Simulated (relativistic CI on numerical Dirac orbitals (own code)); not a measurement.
## Forbidden lines of Lv⁷³⁺

Calculated at this level of theory: Dirac-Coulomb-Breit CI, KLI orbitals optimised for each configuration, QED by a radiative potential, unscaled Slater integrals (own radial code, finite nucleus).

CI space (outside the closed core [Ar] 3d10): 4s²4p⁶4d⁷, 4s²4p⁶4d⁶4f, 4s²4p⁵4d⁸, 4s²4p⁵4d⁷4f, 4s4p⁶4d⁸, 4s4p⁶4d⁷4f, 4s²4p⁶4d⁶5s, 4s²4p⁶4d⁵4f5s, 4s²4p⁶4d⁶5p, 4s²4p⁵4d⁷5s, 4s²4p⁶4d⁵5s5p, 4s²4p⁶4d⁶5f, 4s²4p⁶4d⁶6s, 4p⁶4d⁸4f, 4s4p⁶4d⁷5s, 4p⁶4d⁹, 4p⁵4d¹⁰, 4p⁵4d⁹4f, 4s²4p⁶4d⁵5s², 4s²4p⁶4d⁴4f5s², 4s²4p⁵4d⁵4f5s², 4s4p⁶4d⁵4f5s², 4p⁶4d⁸5s, 4p⁵4d⁹5s, 4p⁵4d⁸4f5s, 4p⁶4d⁷5s², 4p⁶4d⁶4f5s², 4p⁵4d⁸5s², 4p⁵4d⁷4f5s². Double excitations out of closed p, d and f shells are left out; levels of such configurations are missing from the list, as are those of other unlisted configurations, and high levels can miss mixing partners.

```csv
λ vac (nm),Lower,Upper,Type,A (s⁻¹),E lower (eV),E upper (eV)
6.0491,4s²4p⁶4d⁷ ⁴P5/2 [7],4s²4p⁶4d⁷ ²D5/2 [19],M1,2.25e+07,190.754,395.718
6.1797,4s²4p⁶4d⁶4f ⁴I°15/2 [33],4s²4p⁶4d⁶4f ⁴I°13/2 [149],M1,1.72e+07,461.189,661.821
6.2241,4s²4p⁶4d⁷ ²D5/2 [3],4s²4p⁶4d⁷ ²D3/2 [12],M1,1.66e+07,17.269,216.470
6.3559,4s²4p⁶4d⁷ ²F5/2 [11],4s²4p⁶4d⁷ ²D5/2 [19],M1,2.40e+07,200.650,395.718
6.3581,4s²4p⁶4d⁷ ⁴F7/2 [4],4s²4p⁶4d⁷ ²G7/2 [17],M1,1.99e+07,181.083,376.086
6.4418,4s²4p⁶4d⁷ ⁴F5/2 [13],4s²4p⁶4d⁷ ²D3/2 [51],M1,1.02e+08,367.548,560.015
6.4521,4s²4p⁶4d⁷ ⁴F9/2 [1],4s²4p⁶4d⁷ ²H11/2 [9],M1,3.49e+06,0.000,192.162
6.5123,4s²4p⁶4d⁷ ⁴F9/2 [5],4s²4p⁶4d⁷ ²G7/2 [17],M1,2.73e+07,185.700,376.086
6.5593,4s²4p⁶4d⁷ ⁴P3/2 [14],4s²4p⁶4d⁷ ²D3/2 [51],M1,5.20e+07,370.994,560.015
6.5698,4s²4p⁶4d⁷ ⁴F9/2 [5],4s²4p⁶4d⁷ ²H9/2 [15],M1,3.88e+07,185.700,374.419
6.6492,4s²4p⁶4d⁷ ⁴F7/2 [4],4s²4p⁶4d⁷ ⁴F5/2 [13],M1,1.07e+08,181.083,367.548
6.6766,4s²4p⁶4d⁷ ⁴F9/2 [1],4s²4p⁶4d⁷ ⁴F9/2 [5],M1,4.14e+07,0.000,185.700
6.6792,4s²4p⁶4d⁶4f ²L°17/2 [68],4s²4p⁶4d⁶4f ²M°17/2 [214],M1,2.29e+07,581.183,766.811
6.6911,4s²4p⁶4d⁶4f ⁴K°13/2 [64],4s²4p⁶4d⁶4f ⁴L°13/2 [210],M1,3.93e+07,578.557,763.855
6.7395,4s²4p⁶4d⁷ ²P1/2 [8],4s²4p⁶4d⁷ ⁴P1/2 [16],M1,6.44e+07,191.574,375.541
6.7610,4s²4p⁶4d⁷ ²D5/2 [3],4s²4p⁶4d⁷ ²F5/2 [11],M1,1.58e+07,17.269,200.650
6.7798,4s²4p⁶4d⁶4f ⁴K°15/2 [67],4s²4p⁶4d⁶4f ²K°15/2 [209],M1,1.88e+07,580.825,763.699
6.7931,4s²4p⁶4d⁶4f ²L°17/2 [68],4s²4p⁶4d⁶4f ²K°15/2 [209],M1,2.38e+07,581.183,763.699
6.8027,4s²4p⁶4d⁷ ²H11/2 [9],4s²4p⁶4d⁷ ²H9/2 [15],M1,2.48e+07,192.162,374.419
6.8082,4s²4p⁶4d⁶4f ⁴H°13/2 [31],4s²4p⁶4d⁶4f ²K°15/2 [115],M1,1.24e+07,457.364,639.473
6.8121,4s²4p⁶4d⁶4f ⁴I°15/2 [33],4s²4p⁶4d⁶4f ⁴H°13/2 [122],M1,3.22e+07,461.189,643.196
6.8162,4s²4p⁶4d⁷ ⁴P3/2 [6],4s²4p⁶4d⁷ ⁴P3/2 [14],M1,5.74e+07,189.099,370.994
6.8361,4s²4p⁶4d⁷ ²P3/2 [2],4s²4p⁶4d⁷ ²P1/2 [8],M1,5.07e+07,10.207,191.574
6.8401,4s²4p⁶4d⁷ ²D5/2 [3],4s²4p⁶4d⁷ ²F7/2 [10],M1,6.38e+06,17.269,198.530
6.8459,4s²4p⁶4d⁶4f ²I°13/2 [70],4s²4p⁶4d⁶4f ⁴L°13/2 [210],M1,2.33e+07,582.747,763.855
6.8468,4s²4p⁶4d⁷ ⁴F9/2 [1],4s²4p⁶4d⁷ ⁴F7/2 [4],M1,6.94e+07,0.000,181.083
6.8672,4s²4p⁶4d⁷ ²P3/2 [2],4s²4p⁶4d⁷ ⁴P5/2 [7],M1,2.09e+07,10.207,190.754
6.8731,4s²4p⁶4d⁶4f ⁴H°13/2 [31],4s²4p⁶4d⁶4f ⁴H°11/2 [113],M1,4.95e+07,457.364,637.754
6.8788,4s²4p⁶4d⁷ ⁴P5/2 [7],4s²4p⁶4d⁷ ⁴P3/2 [14],M1,5.35e+07,190.754,370.994
6.8838,4s²4p⁶4d⁶4f ⁴H°13/2 [31],4s²4p⁶4d⁶4f ⁴H°13/2 [112],M1,2.24e+07,457.364,637.473
6.9033,4s²4p⁶4d⁶4f ⁴I°15/2 [33],4s²4p⁶4d⁶4f ⁴K°17/2 [118],M1,9.02e+06,461.189,640.790
6.9169,4s²4p⁶4d⁷ ²D3/2 [12],4s²4p⁶4d⁷ ²D5/2 [19],M1,1.90e+07,216.470,395.718
6.9307,4s²4p⁶4d⁷ ²P3/2 [2],4s²4p⁶4d⁷ ⁴P3/2 [6],M1,3.48e+07,10.207,189.099
6.9479,4s²4p⁶4d⁷ ⁴P3/2 [6],4s²4p⁶4d⁷ ⁴F5/2 [13],M1,1.49e+07,189.099,367.548
6.9543,4s²4p⁶4d⁶4f ⁴I°15/2 [33],4s²4p⁶4d⁶4f ²K°15/2 [115],M1,1.22e+07,461.189,639.473
6.9828,4s²4p⁶4d⁷ ²F7/2 [10],4s²4p⁶4d⁷ ²G7/2 [17],M1,1.11e+07,198.530,376.086
7.0409,4s²4p⁶4d⁶4f ⁴I°15/2 [33],4s²4p⁶4d⁶4f ⁶H°15/2 [110],M1,4.09e+07,461.189,637.280
7.0490,4s²4p⁶4d⁷ ²F7/2 [10],4s²4p⁶4d⁷ ²H9/2 [15],M1,5.94e+06,198.530,374.419
7.0613,4s²4p⁶4d⁶4f ²I°13/2 [25],4s²4p⁶4d⁶4f ⁴K°15/2 [67],M1,6.48e+06,405.242,580.825
7.0672,4s²4p⁶4d⁷ ²F5/2 [11],4s²4p⁶4d⁷ ²G7/2 [17],M1,1.00e+07,200.650,376.086
7.1467,4s²4p⁶4d⁷ ²D5/2 [3],4s²4p⁶4d⁷ ⁴P5/2 [7],M1,2.19e+07,17.269,190.754
7.2155,4s²4p⁶4d⁷ ²D5/2 [3],4s²4p⁶4d⁷ ⁴P3/2 [6],M1,3.96e+07,17.269,189.099
7.2503,4s²4p⁶4d⁶4f ⁴H°13/2 [31],4s²4p⁶4d⁶4f ⁶G°13/2 [105],M1,2.83e+07,457.364,628.370
7.5686,4s²4p⁶4d⁷ ²D5/2 [3],4s²4p⁶4d⁷ ⁴F7/2 [4],M1,8.35e+06,17.269,181.083
8.5477,4s²4p⁶4d⁶4f ⁴G°11/2 [40],4s²4p⁶4d⁶4f ⁶G°13/2 [105],M1,1.76e+07,483.321,628.370
```

Terms are leading LS components. Brackets give the number of a level in order of energy, since labels repeat. The list gives strong lines, with weight on those to low levels, among the lowest 400 of 10512 levels, so that lines to higher ones, which can be the strongest, are missing. Levels whose partners in the same complex of configurations lie outside the list can be far off, and so can their lines. Rates are taken at the computed energies, electric ones in the length gauge.

At this charge energies of transitions that change n are usually good to better than 1 %, and those within a shell (Δn = 0) to a few per cent.

LS names give the leading component of a level, which can be under half, so a name can repeat, a term be missing and a line seem to break the LS rules.

Cost: the run behind this took 14 s on one thread of Arm Neoverse V1. The host was shared with other jobs, which can slow a run.
